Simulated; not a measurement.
Results of a calculation; reference values are marked as such.
Question: The mean radii <r> (bohr) of the occupied orbitals of an atom or ion are listed with their occupations. Level of theory: scalar-relativistic Kohn-Sham, exchange-only LDA, spin-unpolarised, spherical densities, finite nucleus; Fermi nuclear charge, rms radius of each element as measured or else 0.836 A^(1/3) + 0.57 fm (a radial shooting solver on a logarithmic mesh with Libxc functionals).

orbital  occ.      <r>
1s          2  0.01367
2s          2  0.05737
2p          6  0.05341
3s          2   0.1480
3p          6   0.1522
3d         10   0.1384
4s          2   0.3206
4p          6   0.3452
4d         10   0.3582
4f         14   0.3547
5s          2   0.6671
5p          6   0.7513
5d         10   0.8838
6s          2    1.472
6p          6    1.824
7s          2    4.125
5f          3    1.514
6d          1    3.398

Name the element and its charge.

Answer: Z = 92, uranium, charge 0: U in [Rn] 5f3 6d1 7s2. The 1s radius gives Z: for a bare nucleus <r> = (2 gamma + 1)/(2Z) with gamma = sqrt(1 - (Z/c)^2), 0.01349 bohr for Z = 92, and screening makes it slightly larger (0.01367 here). The occupations add up to 92, and the charge is Z minus that.

Run time: the run behind this took 1.5 s of wall time on one thread (processor not recorded).
